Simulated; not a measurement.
A further run on Ti(OtBu)Cl3 (C₄H₉Cl₃OTi).

```yaml
crystal:
  periodic: [false, false, false]
  atoms:
    - {symbol: Ti, position_ang: [1.365529, -0.191280, -2.156601]}
    - {symbol: O, position_ang: [0.831511, 0.093405, -0.533433]}
    - {symbol: C, position_ang: [-0.179465, 0.083274, 0.501146]}
    - {symbol: C, position_ang: [-1.107042, -1.105080, 0.220209]}
    - {symbol: C, position_ang: [0.558337, -0.072120, 1.834247]}
    - {symbol: C, position_ang: [-0.921812, 1.419678, 0.406031]}
    - {symbol: H, position_ang: [-1.886568, -1.174596, 1.004768]}
    - {symbol: H, position_ang: [-1.606280, -0.983582, -0.761639]}
    - {symbol: H, position_ang: [-0.534068, -2.052946, 0.206148]}
    - {symbol: H, position_ang: [1.127073, -1.022417, 1.857328]}
    - {symbol: H, position_ang: [-0.169393, -0.078051, 2.669773]}
    - {symbol: H, position_ang: [1.265601, 0.765767, 1.990568]}
    - {symbol: H, position_ang: [-1.365116, 1.542078, -0.601770]}
    - {symbol: H, position_ang: [-0.230319, 2.264961, 0.591620]}
    - {symbol: H, position_ang: [-1.734454, 1.458302, 1.158299]}
    - {symbol: Cl, position_ang: [3.227359, 0.921226, -2.533168]}
    - {symbol: Cl, position_ang: [-0.276598, 0.494375, -3.457062]}
    - {symbol: Cl, position_ang: [1.635686, -2.363023, -2.396442]}
basis:
  gaussian: {orbitals: aug-cc-pVDZ}
magnetization: {spin_polarized: true, initial_magnetization: 0}
hamiltonian: {xc: {name: B3LYP}, dispersion: d3bjatm}
scf: {omitted_lower_state_checks: [starts]}
output: {forces: true}
```

```sh
$ dft run in.yaml --threads 2 --pin off --events-out ev --progress --plain --max-ram 32768MiB --backend cuda --devices 0, --max-vram 18GiB
```

It prints (some lines left out):

```
Functional definition: B3LYP
3331 factors; integrals over basis functions are off by at most 7.0e-4 eV
mean field evaluation 1: about -67017.9754 eV, gradient 6.3e1 eV
mean field evaluation 2: about -66596.0085 eV, gradient 3.5e2 eV
mean field evaluation 4: about -67021.3717 eV, gradient 6.7e1 eV
mean field evaluation 8: about -67036.5226 eV, gradient 3.9e-1 eV
mean field evaluation 16: about -67036.5362 eV, gradient 5.4e-4 eV
mean field -67036.53619466 eV, -2463.5472661576 hartree, gradient 2.0e-5 eV, S^2 0.000000; 0 other end points of the search recorded, 0 dependent functions left out
reference -67036.53667255 eV, -2463.5472837196 hartree; 57, 57 occupied and 279, 279 virtual orbitals, 3331 factors
Total energy: -67037.59663163 eV, -2463.5862364972 hartree
Atom 0 at     1.365529    -0.191280    -2.156601 Å, force    -0.138564     0.043881     0.217762 eV/Å
Atom 1 at     0.831511     0.093405    -0.533433 Å, force     0.106138     0.013310    -0.092691 eV/Å
Atom 2 at    -0.179465     0.083274     0.501146 Å, force    -0.178327    -0.024929     0.181806 eV/Å
Atom 3 at    -1.107042    -1.105080     0.220209 Å, force    -0.153009    -0.213506    -0.074547 eV/Å
Atom 4 at     0.558337    -0.072120     1.834247 Å, force     0.159527    -0.033413     0.204272 eV/Å
Atom 5 at    -0.921812     1.419678     0.406031 Å, force    -0.101101     0.245106    -0.059774 eV/Å
Atom 6 at    -1.886568    -1.174596     1.004768 Å, force     0.256518     0.038122    -0.244994 eV/Å
Atom 7 at    -1.606280    -0.983582    -0.761639 Å, force     0.150747    -0.025307     0.325743 eV/Å
Atom 8 at    -0.534068    -2.052946     0.206148 Å, force    -0.172956     0.318536     0.025536 eV/Å
Atom 9 at     1.127073    -1.022417     1.857328 Å, force    -0.190212     0.296870    -0.024803 eV/Å
Atom 10 at    -0.169393    -0.078051     2.669773 Å, force     0.206075     0.005074    -0.265536 eV/Å
Atom 11 at     1.265601     0.765767     1.990568 Å, force    -0.231843    -0.258572    -0.067131 eV/Å
Atom 12 at    -1.365116     1.542078    -0.601770 Å, force     0.124349    -0.047508     0.340413 eV/Å
Atom 13 at    -0.230319     2.264961     0.591620 Å, force    -0.207807    -0.282423    -0.057481 eV/Å
Atom 14 at    -1.734454     1.458302     1.158299 Å, force     0.255393    -0.033162    -0.228631 eV/Å
Atom 15 at     3.227359     0.921226    -2.533168 Å, force     0.129035     0.066953    -0.039440 eV/Å
Atom 16 at    -0.276598     0.494375    -3.457062 Å, force    -0.048961     0.026166    -0.096866 eV/Å
Atom 17 at     1.635686    -2.363023    -2.396442 Å, force     0.034999    -0.135195    -0.043638 eV/Å
Dipole moment:    -0.444637     0.071354     0.736623 e Å
Checks for a lower state left out: starts
```

It took 14 s on 2 threads of AMD EPYC 7R13 on a shared host and a share (18 GiB) of an NVIDIA H100 80GB HBM3, peak host memory 1.1 GiB.

B3LYP takes the VWN-RPA correlation.
